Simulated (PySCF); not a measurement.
# The second ionisation energy along group 16

Calculated with PySCF 2.14 from differences of total energies of unrestricted determinants, without spin-orbit coupling. Values in eV. The last column holds reference values (NIST; (s) semi-empirical, (t) theoretical, else measured). Unmarked ones compare directly (S terms, centres of terms, or small fine structure); those marked * lie between the lowest fine-structure levels and include a spin-orbit shift.

```tsv
element	configurations	UHF	MP2 (valence)	CCSD (valence)	CCSD(T) (valence)	PBE	PBE0	reference
O (aug-cc-pVQZ, non-relativistic)	[He] 2s2 2p3 → [He] 2s2 2p2	34.574	35.250	35.065	35.077	35.275	35.309	35.121 *
S (aug-cc-pV(Q+d)Z, non-relativistic)	[Ne] 3s2 3p3 → [Ne] 3s2 3p2	22.724	23.387	23.307	23.355	23.319	23.387	23.338 *
Se (aug-cc-pVQZ-PP with ECP10MDF, ECP)	[Ar] 3d10 4s2 4p3 → [Ar] 3d10 4s2 4p2	20.839	21.388	21.344	21.379	21.237	21.346	21.196 ± 0.01 *
Te (aug-cc-pVQZ-PP with ECP28MDF, ECP)	[Kr] 4d10 5s2 5p3 → [Kr] 4d10 5s2 5p2	18.356	18.827	18.802	18.835	18.754	18.858	18.6 ± 0.4 *
Po (aug-cc-pVQZ-PP with ECP60MDF, ECP)	[Xe] 4f14 5d10 6s2 6p3 → [Xe] 4f14 5d10 6s2 6p2	17.468	17.861	17.864	17.888	17.830	17.933	19.3 ± 1.7 (s) *
```

For Po a determinant mixes LS terms or the coupling is close to jj, so these rows are model values.

"Valence" correlates the outer s and p shells and, in groups 3 to 12 and the f block, the outer d or f shell, open or full, or the next shell where the ion has no valence electron left; the wider scheme adds the next inner shell.
